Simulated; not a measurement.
Kinetic energies: the exact non-interacting value of the Kohn-Sham orbitals and orbital-free approximations, in hartree. Species: Si2+ [Ne] 3s2; Cm+ [Rn] 5f7 7s2; Cn [Rn] 5f14 6d10 7s2. Calculated with a radial shooting solver on a logarithmic mesh with Libxc functionals: non-relativistic Kohn-Sham, PBE, spin-polarised, spherical densities, point nucleus. Every spin shell is full or empty, so the densities are truly spherical. Functionals are evaluated on that one density, not self-consistently.

functional,Si2+,Cm+,Cn
exact,287.939,28391.5,40936.4
Thomas-Fermi,266.17,27160,39245
von Weizsacker,183.04,9452.5,12934
TF + vW/9,286.51,28210,40682
TF + vW/5,302.78,29050,41832
APBEK,288.80,28409,40958
Perdew 92,286.55,28212,40685
LKT,381.35,32614,46680
PG1,363.95,31678,45399
DePristo-Kress,288.02,28338,40855

Cost: 3 timed runs behind this took 0.18 to 0.54 s of wall time each, on one thread (processor not recorded).
